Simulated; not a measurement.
Exchange energies: the exact (Fock) value of the Kohn-Sham orbitals and density-functional approximations, as 100 (|E| - |E exact|)/|E exact|, negative where the magnitude is too small. Species: Zn [Ar] 3d10 4s2; Rg [Rn] 5f14 6d10 7s1. Method: non-relativistic Kohn-Sham, exchange-only B88, spin-polarised, spherical densities, point nucleus; computed with a radial shooting solver on a logarithmic mesh with Libxc functionals. Every spin shell is full or empty, so the densities are truly spherical. Functionals are evaluated on that one density, not self-consistently.

functional             Zn        Rg
exact (hartree)  -69.3969  -586.847
LDA                 -5.61     -3.29
B88                 +0.47     +0.02
PBE                 -0.02     -0.35
PBEsol              -2.31     -1.59
revPBE              +0.20     -0.29
WC                  -0.66     -0.56
G96                 +0.69     +0.45
EV93                +0.58     -0.61
revTPSS             -0.39     -0.90
MVS                 +0.26     +0.01

Cost: of two timed runs behind this, the shorter took 0.26 s of wall time and the longer 0.53 s, on one thread (processor not recorded).
